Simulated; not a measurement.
The nuclear charge of the neptunium ion Np2+ is varied continuously with 91 electrons held in [Rn] 5f5. All-electron calculation, Dirac Kohn-Sham, BLYP, spin-unpolarised, spherical densities, point nucleus; open shells fill j = l - 1/2 first. Program: a radial shooting solver on a logarithmic mesh with Libxc functionals. By the Hellmann-Feynman theorem dE/dZ = E(electron-nucleus)/Z, the electronic potential at the nucleus.

Z = 92.6: E (hartree) -28559.8277; E(electron-nucleus)/Z (hartree) -797.852; HOMO 5f5/2; e(HOMO) (eV) -9.493; <r> HOMO (bohr) 1.558
Z = 92.8: E (hartree) -28719.7070; E(electron-nucleus)/Z (hartree) -800.942; HOMO 5f5/2; e(HOMO) (eV) -11.795; <r> HOMO (bohr) 1.502
Z = 93: E (hartree) -28880.2051; E(electron-nucleus)/Z (hartree) -804.040; HOMO 5f5/2; e(HOMO) (eV) -14.245; <r> HOMO (bohr) 1.455
Z = 93.2: E (hartree) -29041.3234; E(electron-nucleus)/Z (hartree) -807.145; HOMO 5f5/2; e(HOMO) (eV) -16.826; <r> HOMO (bohr) 1.414
Z = 93.4: E (hartree) -29203.0636; E(electron-nucleus)/Z (hartree) -810.258; HOMO 5f5/2; e(HOMO) (eV) -19.525; <r> HOMO (bohr) 1.378
Z = 93.6: E (hartree) -29365.4273; E(electron-nucleus)/Z (hartree) -813.381; HOMO 5f5/2; e(HOMO) (eV) -22.334; <r> HOMO (bohr) 1.345
Z = 93.8: E (hartree) -29528.4165; E(electron-nucleus)/Z (hartree) -816.512; HOMO 5f5/2; e(HOMO) (eV) -25.243; <r> HOMO (bohr) 1.316
Z = 94: E (hartree) -29692.0329; E(electron-nucleus)/Z (hartree) -819.654; HOMO 5f5/2; e(HOMO) (eV) -28.249; <r> HOMO (bohr) 1.289

The central difference of E at Z = 93 is -804.041 hartree, to compare with the third column; the second derivative is -15.5 hartree.

Cost: 8 timed runs behind this took 0.2 to 0.21 s of wall time each (median 0.2 s), on one thread (processor not recorded).
